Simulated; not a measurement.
## Appearance energy of a fragment ion: C4H12Si → [SiH3]+ + C4H9 + e⁻

Gas-phase species: C4H12Si `CC(C)(C)[SiH3]`, singlet; [SiH3]+ `[SiH3+]`, singlet; C4H9 (tert-butyl radical) `C[C](C)C`, doublet. 

Shapes, held fixed at every level: PBE0-D4/def2-TZVP. Programs: an electronic-structure code. Electronic energies: no zero-point or thermal term.

| level | kind | ΔE (eV) | less CCSD(T)/CBS estimate |
| --- | --- | --- | --- |
| MP2/def2-SVP | perturbation theory | +11.42 | -0.31 |
| MP2/def2-TZVPP | perturbation theory | +11.70 | -0.03 |
| HF/def2-SVP | Hartree–Fock | +9.92 | -1.81 |
| HF/def2-TZVPP | Hartree–Fock | +9.89 | -1.84 |
| PBE-D4/def2-TZVPP | GGA | +11.55 | -0.18 |
| PBE0-D4/def2-TZVPP | global hybrid | +11.57 | -0.16 |
| r2SCAN0-D4/def2-TZVPP | global hybrid | +11.51 | -0.22 |
| CCSD(T)/CBS estimate | coupled cluster or CI | +11.73 | 0.00 |

The highest level, CCSD(T)/CBS estimate, gives ΔE = +11.73 eV; the levels span +9.89 to +11.73. The column of differences is taken from that level and isn't an error. No measured value is set beside it here. Open shells run unrestricted. The CBS estimate extrapolates MP2 from def2-TZVPP and def2-QZVPP and adds CCSD(T) − MP2 in the triple-zeta set, cores frozen. The onset seen in experiment also holds zero-point changes and kinetic shifts.

Run times: 20 timed runs behind this (inputs of 4 to 17 atoms) took 0.15 s to 11 min of wall time each (median 3.2 s), on 2 to 4 threads of Intel Xeon 6975P-C or Intel Xeon Platinum 8488C (where recorded). Some hosts were shared with other jobs. The program was a development build.
